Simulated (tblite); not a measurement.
Calculated harmonic vibrations of the isolated species, GFN2-xTB (tblite), most abundant isotopes, no scaling. This tight-binding method is rough: wavenumbers can miss measured ones by several per cent, in bad cases by 10 to 20. Modes of hydrogen on phosphorus and silicon can be 10 to 20 % off. One conformer each. Open shells enter through the occupations alone, without spin polarisation, and single modes of such species can be off by tens of per cent. Thermal functions are those of the rigid rotor and harmonic oscillator, without mixing of conformers.

Question: Order these by their zero-point energy, highest first (kJ/mol).
A. `N#C/C(F)=C1/O[C]=C1F` [radical]
B. `[CH2][C@@H]1C(=C)[C@@]1(F)Cl` [radical]
C. `C[S+][C@@H](F)C(F)(F)F` [radical]
D. `[SiH3]Cc1nc[c]cn1` [radical]
E. `C=CC[Si@@H]([SiH2])P` [radical]

Answer: E (288.3), D (269.3), B (208.2), C (179.1), A (95.0).

```tsv
SMILES	atoms	mass (u)	symmetry number	modes under 300 cm⁻¹	ZPE (kJ/mol)	S translation (J/(mol K))	S rotation	S vibration	S spin	S	Cp
C=CC[Si@@H]([SiH2])P	16	133.01	1	8	288.3	169.8	123.4	151.0	5.8	450.0	167.8
[SiH3]Cc1nc[c]cn1	15	123.04	1	4	269.3	168.9	119.7	94.4	5.8	388.8	139.2
[CH2][C@@H]1C(=C)[C@@]1(F)Cl	12	119.01	1	6	208.2	168.5	117.7	75.3	5.8	367.3	125.9
C[S+][C@@H](F)C(F)(F)F	12	148.00	1	7	179.1	171.2	120.4	109.5	5.8	406.8	137.7
N#C/C(F)=C1/O[C]=C1F	9	127.99	1	6	95.0	169.4	121.0	85.0	5.8	381.1	120.8
```

Entropies and Cp are for 298.15 K and 1 bar.

Timing: 5 timed runs behind this (GFN2-xTB harmonic vibrations; inputs of 9 to 16 atoms) took 0.22 to 0.52 s of wall time each (median 0.27 s), on one thread of Arm Neoverse V1 or Arm Neoverse V2. The hosts were shared with other jobs.
